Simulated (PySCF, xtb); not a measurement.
C2H9FSi2, SMILES [Si@@H](C)(C[SiH3])F. Other conformers were not sampled.

Harmonic wavenumbers (cm⁻¹) from GFN2-xTB run with xtb 6.7.1 at its own minimum, in rising order: 39, 95, 105, 114, 175, 225, 236, 487, 514, 622, 627, 683, 710, 736, 779, 790, 793, 793, 814, 834, 861, 1022, 1143, 1378, 1451, 1482, 1486, 2229, 2248, 2287, 2292, 2969, 2988, 3032, 3043, 3050.

**Question.** What does PBE-D3(BJ)/def2-SVP run with PySCF give at its own minimum? (Estimate from the structure and the level; the computed values follow.)

**Answer.** 39, 101, 138, 155, 198, 260, 275, 475, 536, 615, 674, 675, 726, 754, 778, 808, 855, 889, 911, 914, 922, 984, 1032, 1220, 1327, 1377, 1382, 2156, 2165, 2171, 2184, 2976, 2984, 3048, 3075, 3082. Paired by order, the mean absolute difference is 51 cm⁻¹ and the zero-point energies are 61.7 and 61.3 kcal/mol.
